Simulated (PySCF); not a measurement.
These are PBE-D3(BJ)/def2-TZVP // PBE0-D3(BJ)/def2-TZVP (PySCF 2.14.0) values and carry that method's errors. All species are isolated molecules in the gas phase. 

Reference species (SMILES): `[SiH3][Si@@H]1C[SiH2]1` (neutral, multiplicity 1).

* **HOMO**: -5.70 eV
* **LUMO**: -1.29 eV

Changed species: `C/[SiH]=[SiH]\[SiH3]`.

Predict the effect on the HOMO and LUMO.

the HOMO goes up by 0.74 eV, to -4.96 eV; the LUMO falls by 1.08 eV, to -2.37 eV.
